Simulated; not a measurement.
(Me2In-mu-NHMe)2 (C6H20In2N2), relaxed as a singlet with RKS PBE-D4/def2-SVP, starting from the GFN2-xTB geometry. Force threshold 0.03 eV/Å.

In the def2 sets In takes a core potential; there is no spin–orbit coupling.

Start:

```xyz
30

In   -0.636    1.252    0.966
C    -0.452    1.016    3.170
C    -1.450    2.712   -0.492
N    -1.289   -0.802    0.268
C    -2.375   -0.846   -0.707
In    0.752   -1.459   -0.459
C     1.527   -2.752    1.177
C     0.662   -1.444   -2.675
N     1.390    0.616    0.183
C     2.001    1.462   -0.838
H     0.052    0.074    3.386
H    -1.437    1.008    3.634
H     0.125    1.836    3.594
H    -2.511    2.869   -0.306
H    -0.933    3.664   -0.389
H    -1.315    2.339   -1.505
H    -1.566   -1.363    1.074
H    -2.085   -0.256   -1.579
H    -2.581   -1.872   -1.042
H    -3.304   -0.422   -0.301
H     1.317   -2.278    2.136
H     2.603   -2.884    1.072
H     1.054   -3.732    1.151
H     0.033   -2.261   -3.026
H     0.250   -0.499   -3.022
H     1.662   -1.571   -3.085
H     2.044    0.539    0.962
H     2.938    1.030   -1.216
H     2.217    2.470   -0.456
H     1.308    1.557   -1.674
```

```tsv
step	energy (eV)	largest force component (eV/Å)	SCF passes
1	-19857.5672	0.936	21
2	-19857.6772	0.350	20
3	-19857.7299	0.115	20
4	-19857.7329	0.061	20
5 (rejected)	-19857.7311	0.142	20
6	-19857.7336	0.011	21
```

Force components are those of the run's own axes.

End:

```
atom   x (Å)   y (Å)   z (Å)
 In1  -0.624   1.235   0.987
  C2  -0.476   1.071   3.161
  C3  -1.441   2.704  -0.407
  N4  -1.304  -0.806   0.259
  C5  -2.386  -0.842  -0.733
 In6   0.759  -1.458  -0.431
  C7   1.529  -2.787   1.125
  C8   0.695  -1.497  -2.612
  N9   1.409   0.632   0.175
 C10   1.999   1.484  -0.865
 H11   0.034   0.123   3.425
 H12  -1.480   1.073   3.629
 H13   0.106   1.913   3.585
 H14  -2.521   2.864  -0.226
 H15  -0.922   3.677  -0.303
 H16  -1.308   2.344  -1.447
 H17  -1.577  -1.373   1.075
 H18  -2.104  -0.240  -1.620
 H19  -2.604  -1.871  -1.101
 H20  -3.342  -0.419  -0.349
 H21   1.327  -2.343   2.121
 H22   2.622  -2.930   1.018
 H23   1.042  -3.781   1.078
 H24   0.066  -2.336  -2.971
 H25   0.262  -0.548  -2.989
 H26   1.710  -1.614  -3.040
 H27   2.070   0.555   0.961
 H28   2.949   1.074  -1.277
 H29   2.213   2.518  -0.510
 H30   1.296   1.580  -1.718
```

By distances, no bond broke or formed. The bond that changes most is In1–C2, from 2.22 to 2.19 Å (atoms count from 1).

No frequencies were taken in this run, so the end may be a saddle point.

Hardware: 2 threads of AMD EPYC 7R13 on a shared host and a share (18 GiB) of an NVIDIA H100 80GB HBM3. Wall time 41 s, peak host memory 0.92 GiB.
